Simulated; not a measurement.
`[SiH3]C[Se][SiH3]` + `C=C1CC1F` → `C=C1CC1(F)[SiH3]` + `[SiH3]C[SeH]`  (formal exchange of groups at the Si–Se bond)

Computed with an electronic-structure code on PBE0-D4/def2-TZVP structures; ΔE is electronic, products minus reactants. CBS: MP2 limit from def2 TZ/QZ plus the TZ coupled-cluster correction, frozen cores. Functionals use def2-TZVPP. For Se outer-core shells are correlated without core-valence functions, which leaves a few kJ/mol of doubt a bond. Scalar relativity is left out up to krypton. One conformer a species, not always the lowest.

```json
{"level": "r2SCAN-D4", "ΔE (kJ/mol)": "63.0"}
{"level": "CCSD/def2-TZVPP", "ΔE (kJ/mol)": "61.2"}
{"level": "HF/CBS(def2)", "ΔE (kJ/mol)": "66.2"}
{"level": "MP2/CBS(def2)", "ΔE (kJ/mol)": "66.4"}
```

Question: What does CCSD(T)/CBS give? (Estimate.)

Answer: Computed: +63.5 kJ/mol. The listed levels differ from it by -0.5, -2.3, 2.7, 2.9 kJ/mol.

Largest T1 diagnostic among the species: 0.012.

From PBE to PBE0 (25 % exact exchange), in def2-TZVPP and without D4, ΔE moves by +3.1 kJ/mol. In def2-TZVPP, CCSD(T) changes the Hartree–Fock value by −6.2 kJ/mol (the triples alone add −0.7 kJ/mol) and MP2 changes it by −3.3 kJ/mol.

CCSD(T)/CBS has its own doubt, a few kJ/mol and more with outer-core shells, so smaller differences from it don't rank the levels.

Wall-clock times of runs on species here (9 to 13 atoms): PBE0-D4/def2-TZVPP single point (4 runs), 3.7 to 4.4 s each on 2 to 4 threads; PBE0-D4/def2-TZVP vibrational analysis (2 runs), 2.4 to 4.7 min each on 2 threads. They ran on various AMD EPYC, Arm Neoverse and Intel Xeon processors. The hosts were shared with other jobs. The program was a development build.
